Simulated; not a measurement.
Consider the substitution at a C–C bond: `CC(C)C(C)S` + `C[O][Sn]([CH3])([F])[SH]` → `C[O][Sn]([CH3])([F])[S]C` + `CCC(C)S`.

Isolated molecules relaxed with PBE0-D4/def2-TZVP; ΔE leaves out vibrations. CCSD(T)/CBS adds triple-zeta CCSD(T) − MP2 to the extrapolated MP2 energy (def2 sets, frozen cores). Functionals use def2-TZVPP. B3LYP here is the variant with VWN-RPA as its local correlation; programs differ in this. def2 core potentials past Kr. For Sn outer-core shells are correlated without core-valence functions, which leaves a few kJ/mol of doubt a bond. One conformer a species, not always the lowest.

`CC(C)C(C)S`:

Cartesian coordinates in Å:
```
C -1.460 -0.896 0.282
C 0.027 -0.706 0.007
C 0.419 -1.473 -1.249
C 0.385 0.782 -0.095
C 0.000 1.583 1.134
S 2.186 0.908 -0.397
H -1.765 -0.484 1.245
H -2.065 -0.421 -0.497
H -1.708 -1.960 0.287
H 0.591 -1.116 0.855
H -0.102 -1.071 -2.124
H 0.146 -2.526 -1.153
H 1.491 -1.422 -1.449
H -0.122 1.192 -0.975
H -1.083 1.586 1.278
H 0.318 2.623 1.040
H 0.470 1.166 2.029
H 2.272 2.235 -0.220
```

`C[O][Sn]([CH3])([F])[SH]`:

Z-matrix (Å, degrees):
```
C
O 1 1.410
H 1 1.093 2 108.0
H 1 1.096 2 111.6 3 -118.9
H 1 1.097 2 112.4 3 119.1
Sn 2 1.946 1 121.7 3 -167.5
F 6 1.927 2 105.4 1 -64.7
C 6 2.111 2 107.8 1 177.9
S 6 2.388 2 110.6 1 44.7
H 8 1.089 6 108.2 2 22.7
H 8 1.089 6 108.7 2 142.3
H 8 1.089 6 109.7 2 -97.5
H 9 1.345 6 90.3 2 -104.8
```

`C[O][Sn]([CH3])([F])[S]C`:

Z-matrix (Å, degrees):
```
C
O 1 1.410
H 1 1.094 2 108.2
H 1 1.098 2 112.6 3 119.4
H 1 1.096 2 111.6 3 -119.0
Sn 2 1.954 1 121.1 3 -164.0
F 6 1.924 2 106.9 1 -59.3
C 6 2.115 2 107.0 1 -175.3
S 6 2.380 2 107.8 1 51.6
H 8 1.089 6 109.6 2 -172.0
H 8 1.089 6 109.2 2 -51.3
H 8 1.090 6 108.1 2 68.1
C 9 1.822 6 98.2 2 52.1
H 13 1.089 9 111.6 6 -52.6
H 13 1.090 9 111.7 6 71.0
H 13 1.090 9 106.0 6 -170.8
```

`CCC(C)S`:

Cartesian coordinates in Å:
```
C -1.027 -0.997 1.287
C -0.763 0.156 0.336
C 0.633 0.179 -0.269
C 0.844 1.409 -1.135
S 0.984 -1.265 -1.329
H -2.008 -0.898 1.756
H -1.010 -1.956 0.765
H -0.280 -1.031 2.085
H -0.900 1.104 0.871
H -1.497 0.147 -0.477
H 1.377 0.175 0.533
H 1.860 1.451 -1.530
H 0.149 1.414 -1.979
H 0.665 2.314 -0.548
H 0.973 -2.201 -0.368
```

```json
{"level": "B3LYP", "ΔE (kJ/mol)": "11.3"}
{"level": "MP2/CBS(def2)", "ΔE (kJ/mol)": "18.3"}
```

(1) What does CCSD(T)/CBS give? (An estimate is asked.)

Largest T1 diagnostic among the species: 0.013.

## Answers

(1) Computed: +17.9 kJ/mol. The listed levels differ from it by -6.6, 0.4 kJ/mol.

In def2-TZVPP, CCSD(T) changes the Hartree–Fock value by +8.3 kJ/mol (the triples alone add +0.2 kJ/mol) and MP2 changes it by +8.7 kJ/mol.

CCSD(T)/CBS has its own doubt, a few kJ/mol and more with outer-core shells, so smaller differences from it don't rank the levels.

Wall-clock times of runs on species here (13 to 18 atoms): PBE0-D4/def2-TZVPP single point (4 runs), 3.7 to 11 s each on 2 to 4 threads, plus one NVIDIA H100 GPU for 3 of the runs; CCSD(T)/def2-TZVPP single point (4 runs), 7.5 s to 5.2 min each on 2 to 4 threads, plus one NVIDIA H100 GPU for 3 of the runs; PBE0-D4/def2-TZVP relaxation (4 runs), 25 s to 1.9 min each on 2 to 4 threads, plus one NVIDIA H100 GPU for 3 of the runs; PBE0-D4/def2-TZVP vibrational analysis (2 runs), 4.2 to 4.3 min each on 3 to 4 threads, plus one NVIDIA H100 GPU for one of the runs. They ran on AMD EPYC 7R13 or Intel Xeon (where recorded). Some hosts and some GPUs were shared, and the program was a development build.
